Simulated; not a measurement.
Reactions of `CBN`.

Gas-phase electronic energies from the program, PBE0-D4/def2-TZVP geometries. CCSD(T)/CBS adds triple-zeta CCSD(T) − MP2 to the extrapolated MP2 energy (def2 sets, frozen cores). This one scheme is used for every species. DFT in def2-TZVPP. def2 core potentials past Kr. For Br, Ga, Te outer-core shells are correlated without core-valence functions, which leaves a few kJ/mol of doubt a bond. Scalar relativity is left out up to krypton. Each species was taken in one conformer, which may not be the lowest.

```csv
reaction,B2PLYP (eV),r2SCAN-D4 (eV),ωB97M-V (eV),CCSD(T)/CBS(def2) (eV)
`CBN` + `OCCO` → `COCCO` + `BN`,0.82,0.87,0.85,0.86
`CBN` + `C[Si](O)(F)[TeH]` → `CB(N)[TeH]` + `C[SiH](O)F`,0.14,0.18,0.18,0.12
`CBN` + H₂S → `CBS` + NH₃,0.47,0.41,0.48,0.43
`CBN` + H₂O → `CBO` + NH₃,-0.08,-0.08,-0.07,-0.04
`CBN` + HBr → `NBBr` + CH₄,-0.91,-0.92,-0.88,-0.91
`CBN` + `BF` → `NBBF` + CH₄,0.28,0.26,0.30,0.27
`CBN` + `[OH][Ga]([Cl])[Cl]` → `CBO` + `[NH2][Ga]([Cl])[Cl]`,0.07,0.08,0.05,0.02
`CBN` + H–F → `NBF` + CH₄,-1.52,-1.50,-1.47,-1.40
`CBN` + `S=C=CCl` → `CBC(Cl)=C=S` + NH₃,0.71,0.63,0.72,0.68
`CBN` + `[CH3][AlH][OH]` → `[CH3][AlH][O]BN` + CH₄,-1.29,-1.28,-1.25,-1.24
```

Largest T1 diagnostic: 0.015, for `CBC(Cl)=C=S`.

Wall times of runs on species here (2 to 13 atoms): PBE0-D4/def2-TZVPP single point (25 runs), 0.15 to 6.5 s each; PBE0-D4/def2-TZVP vibrational analysis (19 runs), 0.8 s to 2.8 min each. They ran on 2 to 4 threads of various AMD EPYC, Arm Neoverse and Intel Xeon processors (where recorded). Some hosts were shared with other jobs. The program was a development build.
